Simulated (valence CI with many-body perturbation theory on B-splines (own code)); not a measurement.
**Bk91+: calculated level list**

Method: relativistic CI+MBPT: four valence electrons over a frozen Dirac-Fock core [He], radial functions for each j: 11 s, 11 p, 9 d, 7 f, 5 g, 2 h, 1 i, with the one-electron correlation potential Σ1, the two-electron term Σ2, the three-electron term Σ3, Breit, model QED; selected CI, second order for the rest (own B-spline code, finite nucleus).

No measured spectrum was set against this ion. As an estimate, large intervals hold to a few tenths of a per cent, small ones and those within an open d or f shell to about a per cent. Among the levels kept, up to 280 cm⁻¹ of a level comes from second order outside the variational space, and about a tenth of that is noise between levels of different J, which matters for small intervals.

Levels 1 to 45 of 78, with energies above the lowest level, (2s^2 2p1/2^2) J=0. "Leading %" is the weight of the configuration and term that name the level; weights of strongly mixed levels are sums over their largest components and can fall short. In the jj column 3d3/2^4 stands for four electrons in 3d with j = 3/2. Lifetimes count E1, E2, E3, M1 and M2 decay at the calculated energies, and are blank where another channel may lead or the interval is too uncertain; long ones can be off by a factor of two.

| No. | Configuration | Term | J | E (Ry) | Leading % | Second component | Leading jj | Lifetime |
| --- | --- | --- | --- | --- | --- | --- | --- | --- |
| 1 | 2s2 2p2 | 3P | 0 | 0.0 | 67 | 33 % 2s2 2p2 1S | 2s^2 2p1/2^2 (100 %) |  |
| 2 | 2s2 2p2 | 3P | 1 | 382.2 | 100 |  | 2s^2 2p1/2 2p3/2 (100 %) | 1.27 ps |
| 3 | 2s2 2p2 | 1D | 2 | 383.3 | 66 | 34 % 2s2 2p2 3P | 2s^2 2p1/2 2p3/2 (100 %) | 70.6 ps |
| 4 | 2s 2p3 | 3P° | 2 | 417.8 | 50 | 24 % 2s 2p3 5S° | 2s 2p1/2^2 2p3/2 (100 %) | 14.3 ps |
| 5 | 2s 2p3 | 1P° | 1 | 427.4 | 32 | 29 % 2s 2p3 3D° | 2s 2p1/2^2 2p3/2 (100 %) | 4.54 fs |
| 6 | 2s2 2p2 | 3P | 2 | 770.1 | 66 | 34 % 2s2 2p2 1D | 2s^2 2p3/2^2 (99 %) | 381 fs |
| 7 | 2s2 2p2 | 1S | 0 | 777.1 | 67 | 33 % 2s2 2p2 3P | 2s^2 2p3/2^2 (99 %) | 364 fs |
| 8 | 2s 2p3 | 5S° | 2 | 797.6 | 51 | 46 % 2s 2p3 3D° | 2s 2p1/2 2p3/2^2 (100 %) | 18.3 fs |
| 9 | 2s 2p3 | 3D° | 3 | 800.9 | 100 |  | 2s 2p1/2 2p3/2^2 (100 %) | 19.4 fs |
| 10 | 2s 2p3 | 3P° | 0 | 809.1 | 100 |  | 2s 2p1/2 2p3/2^2 (100 %) | 5.91 fs |
| 11 | 2s 2p3 | 3S° | 1 | 811.5 | 54 | 44 % 2s 2p3 3D° | 2s 2p1/2 2p3/2^2 (100 %) | 2.98 fs |
| 12 | 2s 2p3 | 1D° | 2 | 811.7 | 74 | 21 % 2s 2p3 3D° | 2s 2p1/2 2p3/2^2 (100 %) | 3.03 fs |
| 13 | 2s 2p3 | 3P° | 1 | 812.2 | 65 | 33 % 2s 2p3 1P° | 2s 2p1/2 2p3/2^2 (100 %) | 5.60 fs |
| 14 | 2p4 | 3P | 2 | 849.3 | 67 | 33 % 2p4 1D | 2p1/2^2 2p3/2^2 (99 %) | 3.10 fs |
| 15 | 2p4 | 1S | 0 | 856.4 | 66 | 34 % 2p4 3P | 2p1/2^2 2p3/2^2 (99 %) | 2.95 fs |
| 16 | 2s 2p3 | 3P° | 2 | 1192.2 | 50 | 21 % 2s 2p3 5S° | 2s 2p3/2^3 (100 %) | 6.07 fs |
| 17 | 2s 2p3 | 1P° | 1 | 1201.7 | 34 | 27 % 2s 2p3 3D° | 2s 2p3/2^3 (100 %) | 2.52 fs |
| 18 | 2p4 | 3P | 1 | 1234.5 | 100 |  | 2p1/2 2p3/2^3 (100 %) | 2.01 fs |
| 19 | 2p4 | 1D | 2 | 1235.6 | 67 | 33 % 2p4 3P | 2p1/2 2p3/2^3 (100 %) | 2.04 fs |
| 20 | 2s2 2p 3s | 3P° | 0 | 1494.8 | 100 |  | 2s^2 2p1/2 3s (100 %) | 1.01 fs |
| 21 | 2s2 2p 3s | 3P° | 1 | 1495.1 | 67 | 33 % 2s2 2p 3s 1P° | 2s^2 2p1/2 3s (100 %) | 869 as |
| 22 | 2s2 2p 3p | 3D | 1 | 1504.8 | 74 | 22 % 2s2 2p 3p 1P | 2s^2 2p1/2 3p1/2 (100 %) | 60.7 fs |
| 23 | 2s2 2p 3p | 3P | 0 | 1510.9 | 66 | 33 % 2s2 2p 3p 1S | 2s^2 2p1/2 3p1/2 (99 %) | 35.3 fs |
| 24 | 2s 2p2 3s | 5P | 1 | 1528.3 | 39 | 33 % 2s 2p2 3s 3S | 2s 2p1/2^2 3s (100 %) | 1.01 fs |
| 25 | 2s 2p2 3s | 3P | 0 | 1532.9 | 67 | 32 % 2s 2p2 3s 1S | 2s 2p1/2^2 3s (99 %) | 1.06 fs |
| 26 | 2s 2p2 3p | 3P° | 1 | 1539.3 | 33 | 19 % 2s 2p2 3p 5D° | 2s 2p1/2^2 3p1/2 (100 %) | 549 as |
| 27 | 2s 2p2 3p | 3P° | 0 | 1539.6 | 54 | 39 % 2s 2p2 3p 5D° | 2s 2p1/2^2 3p1/2 (100 %) | 49.0 fs |
| 28 | 2s2 2p 3p | 3D | 2 | 1620.4 | 51 | 33 % 2s2 2p 3p 1D | 2s^2 2p1/2 3p3/2 (100 %) | 23.1 fs |
| 29 | 2s2 2p 3p | 3P | 1 | 1620.5 | 49 | 30 % 2s2 2p 3p 3S | 2s^2 2p1/2 3p3/2 (100 %) | 27.5 fs |
| 30 | 2p4 | 3P | 0 | 1626.5 | 66 | 34 % 2p4 1S | 2p3/2^4 (100 %) | 1.51 fs |
| 31 | 2s2 2p 3d | 3F° | 2 | 1627.0 | 75 | 20 % 2s2 2p 3d 1D° | 2s^2 2p1/2 3d3/2 (100 %) | 1.21 fs |
| 32 | 2s2 2p 3d | 3D° | 1 | 1629.1 | 50 | 33 % 2s2 2p 3d 1P° | 2s^2 2p1/2 3d3/2 (100 %) | 135 as |
| 33 | 2s 2p2 3p | 3P° | 2 | 1653.1 | 21 | 18 % 2s2 2p 3d 3P° | 2s 2p1/2^2 3p3/2 (63 %) | 565 as |
| 34 | 2s2 2p 3d | 3F° | 3 | 1654.7 | 45 | 33 % 2s2 2p 3d 1F° | 2s^2 2p1/2 3d5/2 (100 %) | 213 as |
| 35 | 2s 2p2 3p | 3D° | 1 | 1654.7 | 29 | 22 % 2s 2p2 3p 1P° | 2s 2p1/2^2 3p3/2 (100 %) | 788 as |
| 36 | 2s2 2p 3d | 3P° | 2 | 1655.4 | 30 | 22 % 2s2 2p 3d 3D° | 2s^2 2p1/2 3d5/2 (63 %) | 329 as |
| 37 | 2s 2p2 3d | 3D | 1 | 1660.7 | 49 | 33 % 2s 2p2 3d 5F | 2s 2p1/2^2 3d3/2 (100 %) | 1.28 fs |
| 38 | 2s 2p2 3d | 3D | 2 | 1661.1 | 30 | 15 % 2s 2p2 3d 3F | 2s 2p1/2^2 3d3/2 (100 %) | 1.13 fs |
| 39 | 2s 2p2 3d | 3D | 3 | 1687.5 | 40 | 16 % 2s 2p2 3d 5D | 2s 2p1/2^2 3d5/2 (100 %) | 213 as |
| 40 | 2s 2p2 3d | 3D | 2 | 1689.1 | 27 | 23 % 2s 2p2 3d 3F | 2s 2p1/2^2 3d5/2 (100 %) | 213 as |
| 41 | 2s2 2p 3s | 3P° | 2 | 1884.7 | 99 |  | 2s^2 2p3/2 3s (99 %) | 1.39 fs |
| 42 | 2s2 2p 3s | 1P° | 1 | 1885.7 | 66 | 33 % 2s2 2p 3s 3P° | 2s^2 2p3/2 3s (99 %) | 718 as |
| 43 | 2s2 2p 3p | 3D | 2 | 1897.1 | 48 | 33 % 2s2 2p 3p 1D | 2s^2 2p3/2 3p1/2 (98 %) | 31.1 fs |
| 44 | 2s2 2p 3p | 3P | 1 | 1897.1 | 50 | 28 % 2s2 2p 3p 3S | 2s^2 2p3/2 3p1/2 (98 %) | 28.9 fs |
| 45 | 2s 2p2 3s | 5P | 2 | 1908.5 | 83 | 8 % 2s 2p2 3s 3P | 2s 2p1/2 2p3/2 3s (99 %) | 1.65 fs |

The ionisation energy to 2s2 2p 2P°_1/2 of the next ion comes out as 35517 eV (NIST: 35500 ± 300 eV (theoretical)). All 78 levels together are meant to be complete up to 2034.1 Ry.

Time and hardware: the calculation behind this took 3.6 min (wall time) on one thread of Arm Neoverse V1. The host was shared with other jobs, which can slow a run.
